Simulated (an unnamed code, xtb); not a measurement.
Final energies of O4Si4, multiplicity 1 in kcal/mol relative to the start "crown, atoms in the order Si-O-Si-O-Si-O-Si-O", each level at its own relaxed geometry (xtb for GFN2-xTB, else the unnamed code in def2-SVP; the unnamed code runs restricted). Saddle points were followed down their imaginary modes. A star marks a level that ends at another structure (bonds, symmetry or shape) than PBE0. A few starts can't show that the lowest structure is among them.

The structure taken as zero, at PBE0/def2-SVP:

```xyz
8

Si     2.1815     0.0000    -0.5903
O      1.3031     1.3031     0.0000
Si     0.0000     2.1815     0.5903
O     -1.3031     1.3031     0.0000
Si    -2.1815     0.0000    -0.5903
O     -1.3031    -1.3031     0.0000
Si     0.0000    -2.1815     0.5903
O      1.3031    -1.3031     0.0000
```
Charge 0, spin multiplicity 1.

| start | ends at PBE0 as | GFN2-xTB | PBE | PBE0 |
|---|---|---|---|---|
| linear chain, atoms in the order Si-O-Si-O-Si-O-Si-O | three-dimensional, 8 bonds (1 O with 1 neighbour, 3 O with 2 neighbours, 3 Si with 2 neighbours, 1 Si with 3 neighbours) (C1) | 20.9* | 43.2 | ___ |
| crown, atoms in the order Si-O-Si-O-Si-O-Si-O | network as at the start; three-dimensional, 8 bonds (4 O with 2 neighbours, 4 Si with 2 neighbours) (D2d) | 0.0 | 0.0 | 0.0 |
| cube, atoms in the order Si-O-Si-O-Si-O-Si-O | network as at the start; three-dimensional, 12 bonds (4 O with 3 neighbours, 4 Si with 3 neighbours) (Td) | 0.0* | 11.1 | ___ |
| square antiprism, atoms in the order Si-O-Si-O-Si-O-Si-O | three-dimensional, 12 bonds (4 O with 3 neighbours, 4 Si with 3 neighbours) (Td) | 9.7* | 11.1 | ___ |

Problem. Estimate the withheld PBE0 energies.

Solution. 
- linear chain, atoms in the order Si-O-Si-O-Si-O-Si-O, PBE0: 48.0
- cube, atoms in the order Si-O-Si-O-Si-O-Si-O, PBE0: 9.0
- square antiprism, atoms in the order Si-O-Si-O-Si-O-Si-O, PBE0: 9.0

* linear chain, atoms in the order Si-O-Si-O-Si-O-Si-O, GFN2-xTB: three-dimensional, 9 bonds (4 O with 2 neighbours, 3 Si with 2 neighbours, 1 Si with 4 neighbours) (C1).
* cube, atoms in the order Si-O-Si-O-Si-O-Si-O, GFN2-xTB: three-dimensional, 8 bonds (4 O with 2 neighbours, 4 Si with 2 neighbours) (D2d); the bonds of the zero, against which: nearly the same geometry.
* square antiprism, atoms in the order Si-O-Si-O-Si-O-Si-O, GFN2-xTB: three-dimensional, 8 bonds (1 O with 1 neighbour, 3 O with 2 neighbours, 3 Si with 2 neighbours, 1 Si with 3 neighbours) (Cs).

The multiplicity was held at 1; other spin states were not compared, and one may lie lower.
linear chain, atoms in the order Si-O-Si-O-Si-O-Si-O at PBE0: The run left the line of its start without a push: numerical noise or an electronic solution of lower symmetry bent it.

These singlets are restricted; the higher structures may have open shells.
